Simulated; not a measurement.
Reactions of C₆H₈N₂ (`N#CCCCCC#N`).

Gas-phase electronic energies from the program, PBE0-D4/def2-TZVP geometries. CBS: MP2 limit from def2 TZ/QZ plus the TZ coupled-cluster correction, frozen cores. This one scheme is used for every species. DFT in def2-TZVPP. B3LYP here is the variant with VWN-RPA as its local correlation; programs differ in this. def2 core potentials past Kr. For Br, Sn outer-core shells are correlated without core-valence functions, which leaves a few kJ/mol of doubt a bond. Scalar relativity is left out up to krypton. One conformer a species, not always the lowest.

```
                                                              reaction  CCSD(T)/CBS(def2) (kcal/mol)
                               `N#CCCCCC#N` + CH₄ → `CCCC#N` + `CCC#N`                           2.4
      `N#CCCCCC#N` + `[F][SnH2][F]` → `N#[C][SnH]([F])[F]` + `CCCCC#N`                          -3.6
           `N#CCCCCC#N` + `OC(F)[SiH3]` → `N#COC(F)[SiH3]` + `CCCCC#N`                          22.0
                         `N#CCCCCC#N` + `C#CC` → `C#CCC#N` + `CCCCC#N`                             ?
`N#CCCCCC#N` + `N#C[SiH](C#N)C#N` → `N#C[Si](C#N)(C#N)C#N` + `CCCCC#N`                          -2.9
                              `N#CCCCCC#N` + HBr → `N#CCBr` + `CCCC#N`                             ?
                         `N#CCCCCC#N` + ethanol → `CCOCC#N` + `CCCC#N`                          12.6
```

Fill in the missing values. (Estimate.)

The program gave: `N#CCCCCC#N` + `C#CC` → `C#CCC#N` + `CCCCC#N`: +6.0 kcal/mol; `N#CCCCCC#N` + HBr → `N#CCBr` + `CCCC#N`: +10.2 kcal/mol.

Largest T1 diagnostic: 0.015, for `N#[C][SnH]([F])[F]`.

Wall times of runs on species here (2 to 16 atoms): PBE0-D4/def2-TZVPP single point (17 runs), 0.25 to 9 s each on 2 to 4 threads, plus one NVIDIA H100 GPU for 4 of the runs; PBE0-D4/def2-TZVP vibrational analysis (15 runs), 1.7 s to 2.7 min each on 2 to 4 threads, plus one NVIDIA H100 GPU for 3 of the runs. They ran on AMD EPYC 7R13 or Arm Neoverse V1 (where recorded). Some hosts and some GPUs were shared, and the program was a development build.
